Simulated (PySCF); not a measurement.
## ²⁹Si chemical shifts

[PySCF: GFN2-xTB geometry; PBE0/pcSseg-1 with gauge-including orbitals; isolated molecule; one conformer; one averaged value for each set of equivalent atoms; no relativistic terms]

Shieldings were converted by a linear fit to measured shifts: ²⁹Si (scatter 8.9 ppm rms, 25.8 ppm with the 6 outliers that the fit left out vs TMS, solution or neat liquid). Occasional misses reach two or three times the rms, and more in compound classes unlike the fitted ones.

Question: Give the ²⁹Si shifts of `C#C[SiH2][Si@]1([SiH3])[SiH2]CS1`, `CC(C)[SiH2][C@@H](C)F`, `C[SiH2][C@@H](C)CCF`, `C#C[C@@]1(F)[SiH2]CC=C1CF`.

Answer: 
| compound | environment | δ (ppm) |
| --- | --- | --- |
| [CH:1]#[C:2][SiH2:3][Si@:4]1([SiH3:5])[SiH2:6][CH2:7][S:8]1 | Si4: silicon bonded to S, 3 Si, in a 4-membered ring | -23.2 |
| [CH:1]#[C:2][SiH2:3][Si@:4]1([SiH3:5])[SiH2:6][CH2:7][S:8]1 | Si6: silicon bonded to C, Si, 2 H, in a 4-membered ring | -38.2 |
| [CH:1]#[C:2][SiH2:3][Si@:4]1([SiH3:5])[SiH2:6][CH2:7][S:8]1 | Si3: silicon bonded to C, Si, 2 H | -85.0 |
| [CH:1]#[C:2][SiH2:3][Si@:4]1([SiH3:5])[SiH2:6][CH2:7][S:8]1 | Si5: silicon bonded to Si, 3 H | -94.8 |
| CC(C)[SiH2][C@@H](C)F | silicon bonded to 2 C, 2 H | -28.2 |
| C[SiH2][C@@H](C)CCF | silicon bonded to 2 C, 2 H | -36.0 |
| C#C[C@@]1(F)[SiH2]CC=C1CF | silicon bonded to 2 C, 2 H, in a 5-membered ring | -14.4 |

Question: Order these by ²⁹Si shift, lowest first.
A. CCC[Si@H](F)CC
B. CC#C[Si@H](F)C(C)(C)CS
C. C[C@@H](CO)O[SiH2]CCl

Answer: C (-32.3 ppm, silicon bonded to C, O, 2 H), B (-16.8 ppm, silicon bonded to 2 C, F, H), A (15.1 ppm, silicon bonded to 2 C, F, H).

Time and hardware: 7 timed runs behind this (PBE0/pcSseg-1 NMR shielding; inputs of 18 to 23 atoms) took 43 s to 3.3 min of wall time each (median 70 s), on one thread of various Arm Neoverse and Intel Xeon processors. The hosts were shared with other jobs.
